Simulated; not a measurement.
C2H4Si, SMILES `C=C[SiH]` (charge 0, multiplicity 1).

Cartesian coordinates (Å):
SMILES: [SiH]C=C
```xyz
7

C     -1.0965    -0.0917     0.3428
C      0.0593     0.2137    -0.2621
Si     1.6053    -0.6216     0.3844
H     -1.1214    -0.7957     1.1728
H     -2.0534     0.3339     0.0478
H      0.0324     0.9234    -1.0869
H      2.5742     0.0379    -0.5988
```
Charge 0, spin multiplicity 1.

Question: Give the natural occupations of the active orbitals, the CASSCF energy and the corrected energy for frozen-core fic-MRCISD+Q@CASSCF(2e,2o)/cc-pVTZ // PBE0-D3(BJ)/def2-TZVP.

Answer: 
The natural occupations is 1.92, 0.08 and the CASSCF energy is -366.9764 Ha. The corrected energy is -367.4205 Ha and the weight of the reference is 0.876.
